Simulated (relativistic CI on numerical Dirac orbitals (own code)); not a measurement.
**Electric-dipole lines of Ac XXXI**

Computed by Dirac-Coulomb-Breit CI, orbitals from a KLI potential per configuration, model QED (radiative potential, 1s self-energy scaled to tabulated hydrogen-like ionisation energies), unscaled Slater integrals (own radial code, finite nucleus).

Configurations in the expansion (outside the closed core [Ar] 3d10): 4s2.4p6.4d10.4f13, 4s2.4p6.4d10.4f12.5s, 4s2.4p6.4d9.4f14, 4s2.4p6.4d10.4f11.5s2, 4s2.4p6.4d10.4f12.5p, 4s2.4p6.4d10.4f11.5s.5p, 4s2.4p6.4d10.4f11.5p2, 4s2.4p6.4d10.4f12.5d, 4s2.4p6.4d10.4f11.5s.5d, 4s2.4p5.4d10.4f14, 4s2.4p6.4d9.4f12.5s2, 4s2.4p6.4d10.4f11.5p.5d, 4s2.4p6.4d9.4f13.5s, 4s2.4p6.4d10.4f12.5f, 4s2.4p6.4d9.4f12.5s.5p, 4s2.4p6.4d10.4f12.6s, 4s2.4p6.4d10.4f11.5d2, 4s.4p6.4d10.4f14, 4s2.4p6.4d9.4f13.5p, 4s2.4p6.4d10.4f12.6p, 4s2.4p6.4d8.4f14.5s, 4s2.4p6.4d10.4f12.5g, 4s2.4p6.4d9.4f12.5p2, 4s2.4p6.4d10.4f12.6d, 4s2.4p6.4d8.4f14.5p, 4s2.4p5.4d10.4f12.5s2, 4s2.4p6.4d8.4f13.5s2, 4s2.4p6.4d9.4f13.5d, 4s2.4p6.4d10.4f12.7s, 4s2.4p6.4d8.4f14.5d, 4s2.4p5.4d10.4f13.5s, 4s2.4p5.4d9.4f14.5s, 4s2.4p6.4d9.4f13.6s. Levels of other configurations are missing.

```csv
λ vac (nm),Lower,Upper,A (s⁻¹),gf,Branching (%)
3.2946,4s2.4p6.4d10.4f13 2F°_5/2 [2],4s2.4p6.4d10.4f12.5d 2G_7/2 [383],7.94e+11,1.03e+00,71.9
3.3080,4s2.4p6.4d10.4f13 2F°_7/2 [1],4s2.4p6.4d10.4f12.5d 2G_9/2 [335],1.09e+12,1.79e+00,66.5
3.3091,4s2.4p6.4d10.4f13 2F°_5/2 [2],4s2.4p6.4d10.4f12.5d 2F_5/2 [379],1.38e+12,1.36e+00,76.1
3.3095,4s2.4p6.4d10.4f13 2F°_7/2 [1],4s2.4p6.4d10.4f12.5d 2F_7/2 [334],1.00e+12,1.31e+00,66.1
3.4394,4s2.4p6.4d10.4f13 2F°_5/2 [2],4s2.4p6.4d9.4f14 2D_3/2 [307],3.20e+12,2.27e+00,98.5
3.7148,4s2.4p6.4d10.4f13 2F°_7/2 [1],4s2.4p6.4d9.4f14 2D_5/2 [138],2.50e+12,3.10e+00,95.7
7.6190,4s2.4p6.4d10.4f12.5p 2I°_13/2 [28],4s2.4p6.4d10.4f12.5d 4I_13/2 [241],3.90e+11,4.75e+00,58.3
7.6382,4s2.4p6.4d10.4f12.5p 2G°_9/2 [30],4s2.4p6.4d10.4f12.5d 2I_11/2 [250],5.05e+11,5.30e+00,77.2
7.6432,4s2.4p6.4d10.4f12.5p 4G°_11/2 [27],4s2.4p6.4d10.4f12.5d 4G_11/2 [235],3.51e+11,3.69e+00,58.1
7.6791,4s2.4p6.4d10.4f12.5p 2H°_9/2 [36],4s2.4p6.4d10.4f12.5d 2I_11/2 [302],5.00e+11,5.31e+00,78.6
7.6849,4s2.4p6.4d10.4f12.5p 4I°_11/2 [33],4s2.4p6.4d10.4f12.5d 4K_13/2 [290],4.43e+11,5.49e+00,93.0
7.6893,4s2.4p6.4d10.4f12.5p 2I°_13/2 [28],4s2.4p6.4d10.4f12.5d 2K_15/2 [236],4.85e+11,6.88e+00,94.6
7.6952,4s2.4p6.4d10.4f12.5p 4I°_9/2 [45],4s2.4p6.4d10.4f12.5d 4K_11/2 [338],5.25e+11,5.59e+00,79.5
7.7450,4s2.4p6.4d10.4f12.5p 2K°_13/2 [42],4s2.4p6.4d10.4f12.5d 2L_15/2 [329],6.31e+11,9.08e+00,95.4
9.6726,4s2.4p6.4d10.4f12.5s 2I_13/2 [18],4s2.4p6.4d10.4f12.5p 2I°_13/2 [89],1.99e+11,3.90e+00,65.5
9.7302,4s2.4p6.4d10.4f12.5s 4H_13/2 [3],4s2.4p6.4d10.4f12.5p 4H°_13/2 [55],1.86e+11,3.69e+00,63.6
9.7343,4s2.4p6.4d10.4f12.5s 2I_11/2 [19],4s2.4p6.4d10.4f12.5p 2I°_11/2 [86],1.74e+11,2.96e+00,59.1
9.7423,4s2.4p6.4d10.4f12.5s 2H_11/2 [4],4s2.4p6.4d10.4f12.5p 4G°_11/2 [58],9.23e+10,1.58e+00,31.4
9.7639,4s2.4p6.4d10.4f12.5s 4F_9/2 [5],4s2.4p6.4d10.4f12.5p 4G°_11/2 [58],1.63e+11,2.80e+00,55.4
9.7852,4s2.4p6.4d10.4f12.5s 2D_5/2 [7],4s2.4p6.4d10.4f12.5p 2F°_7/2 [62],2.11e+11,2.42e+00,73.1
9.7919,4s2.4p6.4d10.4f12.5s 4H_9/2 [9],4s2.4p6.4d10.4f12.5p 4H°_11/2 [66],1.21e+11,2.09e+00,41.9
9.8164,4s2.4p6.4d10.4f12.5s 4P_5/2 [16],4s2.4p6.4d10.4f12.5p 4D°_7/2 [82],2.49e+11,2.88e+00,85.2
9.8245,4s2.4p6.4d10.4f12.5s 2F_7/2 [14],4s2.4p6.4d10.4f12.5p 4G°_9/2 [74],1.73e+11,2.51e+00,58.9
9.8437,4s2.4p6.4d10.4f12.5s 2H_11/2 [4],4s2.4p6.4d10.4f12.5p 4H°_13/2 [55],1.04e+11,2.12e+00,35.7
9.8752,4s2.4p6.4d10.4f12.5s 2G_9/2 [12],4s2.4p6.4d10.4f12.5p 2H°_9/2 [72],1.61e+11,2.35e+00,56.3
9.8754,4s2.4p6.4d10.4f12.5s 4F_9/2 [5],4s2.4p6.4d10.4f12.5p 2G°_9/2 [54],1.50e+11,2.20e+00,53.7
9.8872,4s2.4p6.4d10.4f12.5s 2G_7/2 [6],4s2.4p6.4d10.4f12.5p 2F°_5/2 [57],2.57e+11,2.26e+00,93.4
9.8982,4s2.4p6.4d10.4f12.5s 4H_9/2 [9],4s2.4p6.4d10.4f12.5p 4G°_9/2 [65],1.44e+11,2.11e+00,52.1
9.9043,4s2.4p6.4d10.4f12.5s 2G_9/2 [12],4s2.4p6.4d10.4f12.5p 2I°_11/2 [68],1.91e+11,3.38e+00,66.7
9.9264,4s2.4p6.4d10.4f12.5s 2G_7/2 [6],4s2.4p6.4d10.4f12.5p 2F°_7/2 [56],1.80e+11,2.12e+00,66.0
9.9474,4s2.4p6.4d10.4f12.5s 2G_7/2 [6],4s2.4p6.4d10.4f12.5p 2G°_9/2 [54],1.09e+11,1.62e+00,39.1
9.9536,4s2.4p6.4d10.4f12.5s 4H_13/2 [3],4s2.4p6.4d10.4f12.5p 4I°_15/2 [51],2.80e+11,6.67e+00,100.0
9.9653,4s2.4p6.4d10.4f12.5s 2H_9/2 [22],4s2.4p6.4d10.4f12.5p 2I°_11/2 [84],2.17e+11,3.88e+00,77.1
9.9675,4s2.4p6.4d10.4f12.5s 4H_11/2 [10],4s2.4p6.4d10.4f12.5p 4I°_13/2 [63],2.75e+11,5.73e+00,98.0
9.9736,4s2.4p6.4d10.4f12.5s 2H_11/2 [4],4s2.4p6.4d10.4f12.5p 4G°_11/2 [53],1.18e+11,2.11e+00,42.8
9.9791,4s2.4p6.4d10.4f12.5s 2H_11/2 [4],4s2.4p6.4d10.4f12.5p 2G°_9/2 [52],2.41e+11,3.59e+00,90.5
9.9963,4s2.4p6.4d10.4f12.5s 4F_9/2 [5],4s2.4p6.4d10.4f12.5p 4G°_11/2 [53],1.22e+11,2.19e+00,44.3
10.010,4s2.4p6.4d10.4f12.5s 4H_9/2 [9],4s2.4p6.4d10.4f12.5p 4G°_7/2 [61],1.62e+11,1.94e+00,60.3
10.035,4s2.4p6.4d10.4f12.5s 2I_13/2 [18],4s2.4p6.4d10.4f12.5p 2K°_15/2 [79],2.75e+11,6.63e+00,100.0
10.081,4s2.4p6.4d10.4f12.5s 2I_11/2 [19],4s2.4p6.4d10.4f12.5p 2H°_9/2 [76],2.41e+11,3.66e+00,92.0
11.135,4s2.4p6.4d10.4f12.5p 4I°_15/2 [51],4s2.4p6.4d10.4f12.5d 4K_17/2 [300],2.87e+11,9.59e+00,99.9
11.144,4s2.4p6.4d10.4f12.5p 4I°_13/2 [63],4s2.4p6.4d10.4f12.5d 4K_15/2 [345],2.86e+11,8.52e+00,99.7
11.180,4s2.4p6.4d10.4f12.5p 2K°_15/2 [79],4s2.4p6.4d10.4f12.5d 2L_17/2 [381],2.83e+11,9.55e+00,99.9
19.583,4s2.4p6.4d10.4f12.5s 4H_13/2 [3],4s2.4p6.4d10.4f12.5p 4G°_11/2 [27],2.64e+10,1.82e+00,76.1
19.733,4s2.4p6.4d10.4f12.5s 2H_11/2 [4],4s2.4p6.4d10.4f12.5p 2I°_13/2 [28],2.19e+10,1.79e+00,61.1
```

Terms are leading LS components. Brackets give the number of a level in order of energy, since labels repeat. The list gives strong lines, with weight on those to low levels, without lines whose two gauges differ by over a factor of 2.5, among the lowest 400 of 9996 levels, so that lines to higher ones, which can be the strongest, are missing. Levels whose partners in the same complex of configurations lie outside the list can be far off, and so can their lines. Rates are taken at the computed energies, electric ones in the length gauge.

At this charge energies of transitions that change n are usually good to better than 1 %, and those within a shell (Δn = 0) to a few per cent.

(1) From the table, what is the radiative lifetime of 4s2.4p6.4d10.4f12.5p 4H°_13/2?

Results:

(1) The listed rates from this level add up to about 2.90e+11 s⁻¹, 99 % of its decay; with all channels τ = 3.42e-12 s.

LS names give the leading component of a level, which can be under half, so a name can repeat, a term be missing and a line seem to break the LS rules.

Cost: the calculation behind this needed 15 s on one thread (processor not recorded).
